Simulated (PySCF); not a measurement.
# Electron correlation in Hs⁹²⁺ (hassium, charge +92)

[Ne] 3s2 3p4, high-spin 3P determinant. All numbers are calculated (PySCF 2.14, no relativity, point nucleus, in an uncontracted even-tempered set (16 s from 37 bohr⁻², ratio 2.5; 10 p from 48 bohr⁻², ratio 2.5; 4 d from 190 bohr⁻², ratio 2.7; 4 f from 280 bohr⁻², ratio 2.7)). Frozen: 1s2; 14 electrons correlated; the 17 highest virtual orbitals of each spin left out.

| level | correlation energy (mhartree) |
| --- | --- |
| CCSD | -583.71 |
| (T) | -0.44 |
| CCSD(T) | -584.15 |

Diagnostics: T1 = 0.00023, D1 = 0.0011, largest double amplitude 0.013.

A non-relativistic calculation at this Z misses sizeable relativistic shifts. Spin-orbit coupling is strong in this species (close to jj coupling), so the high-spin LS determinant is a model state, not a physical level.

Cost of the coupled-cluster step: about 17 core-seconds, for 14 correlated electrons.

Iterations:

```
CC2 = 0
CCSD nocc = (np.int64(8), np.int64(6)), nmo = (76, 76)
frozen orbitals [[0, 77, 78, 79, 80, 81, 82, 83, 84, 85, 86, 87, 88, 89, 90, 91, 92, 93], [0, 77, 78, 79, 80, 81, 82, 83, 84, 85, 86, 87, 88, 89, 90, 91, 92, 93]]
max_cycle = 100
direct = 0
conv_tol = 1e-08
conv_tol_normt = 1e-06
diis_space = 8
diis_start_cycle = 0
Init t2, MP2 energy = -0.569070962618475
Init E_corr(UCCSD) = -0.569070962618537
cycle = 1  E_corr(UCCSD) = -0.581564466009342  dE = -0.0124935034  norm(t1,t2) = 0.00477273
cycle = 2  E_corr(UCCSD) = -0.583383657648002  dE = -0.00181919164  norm(t1,t2) = 0.000778868
cycle = 3  E_corr(UCCSD) = -0.583715954864698  dE = -0.000332297217  norm(t1,t2) = 0.000134345
cycle = 4  E_corr(UCCSD) = -0.583713313291457  dE = 2.64157324e-06  norm(t1,t2) = 3.21994e-06
cycle = 5  E_corr(UCCSD) = -0.583713353897748  dE = -4.06062912e-08  norm(t1,t2) = 1.57186e-07
cycle = 6  E_corr(UCCSD) = -0.583713354502005  dE = -6.04256423e-10  norm(t1,t2) = 4.66287e-09
UCCSD converged
E(UCCSD) = -25611.52839103694  E_corr = -0.5837133545020046
UCCSD(T) correction = -0.000442081799059352
```

At this charge a non-relativistic calculation is a model, useful for the Z dependence of the correlation energy.

Spin-orbit coupling is strong in this species, so the high-spin LS determinant is a model state.
